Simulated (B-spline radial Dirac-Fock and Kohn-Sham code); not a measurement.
Successive ionisation energies of neptunium: Dirac-Fock against NIST

The computed values come from a radial finite-basis atomic code: ΔSCF Dirac-Fock with Breit, self-energy and vacuum polarisation, finite nucleus, configuration average. Each value is the difference of the configuration-average energies of two neighbouring ions in their tabulated ground configurations. Correlation and solid-state effects are left out. NIST's values refer to the lowest levels; many for high charge states are themselves semi-empirical or theoretical. Where a p, d or f shell is open in either ion the computed value averages over both j values and all terms, while the table refers to the lowest levels; that difference holds spin-orbit splitting (largest in heavy or highly charged ions), term energies where several electrons share open shells, and correlation, and it can reach 10 % or more.

```
  ion           configuration  computed (eV)  NIST (eV)         kind  NIST − computed (eV)
Np²²⁺           [Xe] 4f14 5d3          558.2    565 ± 4  theoretical                 +6.76
Np²³⁺           [Xe] 4f14 5d2          588.3    596 ± 4  theoretical                 +7.69
Np²⁴⁺           [Xe] 4f14 5d1          618.8    626 ± 4  theoretical                 +7.20
Np²⁵⁺               [Xe] 4f14          785.8   770 ± 40  theoretical                -15.78
Np²⁶⁺  [Kr] 4d10 4f14 5s2 5p5          819.2   810 ± 40  theoretical                 -9.25
Np²⁷⁺  [Kr] 4d10 4f14 5s2 5p4          853.1   850 ± 40  theoretical                 -3.05
Np²⁸⁺  [Kr] 4d10 4f14 5s2 5p3          887.2   880 ± 40  theoretical                 -7.19
Np²⁹⁺  [Kr] 4d10 4f14 5s2 5p2          921.7   980 ± 50  theoretical                +58.34
Np³⁰⁺  [Kr] 4d10 4f14 5s2 5p1          956.5  1020 ± 50  theoretical                +63.54
Np³¹⁺      [Kr] 4d10 4f14 5s2         1107.2  1130 ± 60  theoretical                +22.80
Np³²⁺      [Kr] 4d10 4f14 5s1         1146.8  1170 ± 60  theoretical                +23.20
Np³³⁺          [Kr] 4d10 4f14         1367.1  1280 ± 60  theoretical                -87.08
Np³⁴⁺          [Kr] 4d10 4f13         1432.2  1360 ± 70  theoretical                -72.16
Np³⁵⁺          [Kr] 4d10 4f12         1498.3  1430 ± 70  theoretical                -68.32
Np³⁶⁺          [Kr] 4d10 4f11         1565.6  1510 ± 70  theoretical                -55.56
Np³⁷⁺          [Kr] 4d10 4f10         1633.9  1590 ± 80  theoretical                -43.86
Np³⁸⁺           [Kr] 4d10 4f9         1703.2  1670 ± 80  theoretical                -33.23
Np³⁹⁺           [Kr] 4d10 4f8         1773.7  1740 ± 90  theoretical                -33.66
```

Question: Where in this range is the largest relative jump, and why?

Answer: From Np²⁴⁺ (618.8 eV) to Np²⁵⁺ (785.8 eV), a factor of 1.27. The configuration goes from [Xe] 4f14 5d1 to [Xe] 4f14, so the next electron comes out of a deeper subshell.
